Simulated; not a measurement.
Values are calculated unless marked as measured or tabulated.
Correlation energies from several functionals, in hartree. Species: Cs4+ [Kr] 4d10 5s2 5p3; Cu17+ [Ne] 3s2. Level of theory: non-relativistic Kohn-Sham, r2SCAN, spin-polarised, spherical densities, point nucleus; meta-GGA in the generalised Kohn-Sham scheme (a radial shooting solver on a logarithmic mesh with Libxc functionals). Every spin shell is full or empty, so the densities are truly spherical. Functionals are evaluated on that one density, not self-consistently.

\begin{tabular}{lrr}
functional & Cs4+ & Cu17+ \\ \hline
PW92 & -5.0572 & -1.2783 \\
PZ & -5.0541 & -1.2792 \\
Wigner & -2.6848 & -0.65666 \\
LYP & -2.6438 & -0.58064 \\
P86 & -3.1902 & -0.64718 \\
AM05 & -4.7219 & -1.1547 \\
OP (B88) & -2.5660 & -0.56780 \\
r2SCAN & -2.8213 & -0.50800 \\
B95 & -3.4707 & -0.69838 \\
Tao-Mo & -2.7188 & -0.44988 \\
\end{tabular}

Cost: of two timed runs behind this, the shorter needed 0.16 s of wall time and the longer 0.3 s, on one thread (processor not recorded).
